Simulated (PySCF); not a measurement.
Simulated Si 2p region for `[AsH]([SiH3])C(C)(C)C`, binding energy against the vacuum level.

Every computed line was given a Gaussian of 0.8 eV full width at half maximum and an area set by the number of equivalent atoms (split 2:1 within a doublet); the highest printed point is 100. Method: delta-SCF UKS SCAN, pcX-2 on the ionised atom, pcseg-1 elsewhere, spin-free X2C in PySCF 2.14.0.

binding energy (eV), intensity and a bar:
```
    105.2          0 
    105.3          1 
    105.4          1 
    105.5          3 #
    105.6          6 ##
    105.7         12 ####
    105.8         21 ######
    105.9         33 ##########
    106.0         48 ###############
    106.1         65 ####################
    106.2         81 ########################
    106.3         93 ############################
    106.4         99 ##############################
    106.5        100 ##############################
    106.6         96 #############################
    106.7         89 ###########################
    106.8         80 ########################
    106.9         71 #####################
    107.0         62 ###################
    107.1         53 ################
    107.2         43 #############
    107.3         33 ##########
    107.4         24 #######
    107.5         16 #####
    107.6         10 ###
    107.7          6 ##
    107.8          3 #
    107.9          1 
    108.0          1 
    108.1          0 
    108.2          0
```

**Question.** How many maxima does the curve show, and how many computed lines lie under it?

**Answer.** The curve has 1 maximum (at 106.5 eV). Under it lie 2 lines from 1 inequivalent silicon site, drawn as a 2p3/2, 2p1/2 pair. At this width some lines have no maximum of their own.

**Question.** Decompose the envelope and assign each component. Numbering: `[CH3:1][C:2]([CH3:3])([CH3:4])[AsH:5][SiH3:6]`.

**Answer.** 
| position (eV) | relative area | line | atoms | environment |
| --- | --- | --- | --- | --- |
| 106.38 | 0.67 | Si 2p3/2 | Si6 | SiH3 silicon |
| 107.01 | 0.33 | Si 2p1/2 | Si6 | SiH3 silicon |

The curve has no shake-up lines and no vibrational structure. For 2p shells one spin-free hole was relaxed; a mean-field spin–orbit operator and the ground-state splitting of the three 2p orbitals were then diagonalised within the shell. The shell's mean is (2 × 2p3/2 + 2p1/2)/3, and the degeneracies 2j + 1 give areas of 2:1. 2p1/2 minus 2p3/2 (ligand field included): Si 0.62 eV. Isolated species at its PBE0-D3(BJ)/def2-SVP geometry, gas phase.

The run took 49 s wall on one thread, Arm Neoverse V2 (aarch64), shared host with 96 logical CPUs at a one-minute load of 54, and the process peaked at 0.77 GiB of memory.

Conformer computed: `[CH3:1][C:2]([CH3:3])([CH3:4])[AsH:5][SiH3:6]`: C1–C2–As5–Si6 44°.
